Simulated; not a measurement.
One composition, many first guesses: GeH2(OH)2. Multiplicity 1 throughout.

Each start was first relaxed at a cheaper level, as named. Atoms are numbered as in the pre-relaxed start A:

```xyz
7

Ge    -0.2511     0.0000    -0.4136
O     -0.2727     0.0000     1.3648
H     -1.1486     0.0000     1.7554
O      1.4753     0.0000    -0.7847
H      1.9952     0.0000     0.0235
H     -0.8990     1.2801    -0.9726
H     -0.8990    -1.2801    -0.9726
```
Charge 0, spin multiplicity 1.

The numbers are results of frozen-core MP2/def2-TZVP, restricted as run, not measurements.

```csv
,start,first stationary point,final structure,point group,ΔE (kcal/mol)
A,"trigonal monopyramidal, second arrangement of the ligands; pre-relaxed with PBE0/def2-TZVP",first-order saddle (Cs; tetrahedral; against the end: sorted bond angles differing by up to 9°; H–O–Ge–O torsions 0/180° against 80°),"same bonds, tetrahedral; against B: another conformation, H–O–Ge–O torsions 80° against 62/63°",Cs,1.4
B,square pyramidal cap; pre-relaxed with PBE0/def2-TZVP,minimum,"same bonds, tetrahedral",C2,0.0
C,tetrahedral; pre-relaxed with PBE0/def2-TZVP,minimum,"same bonds, tetrahedral; against B: another conformation, H–O–Ge–O torsions 80° against 62/63°",Cs,1.4
```

A symmetric start tends to keep its symmetry and may stop on a saddle point; such points were followed down their imaginary modes. ΔE is the electronic energy of the final structure above the lowest one found. Bonds are judged by distance (1.2 times the sum of covalent radii, 1.32 for bridging hydrogen, 1.5 where pieces are held stiffly; atoms across a flat four-ring of two O, N, S or halogen bridges, and doubly bridged s-block atoms, are not joined). These are local relaxations, not a global search.
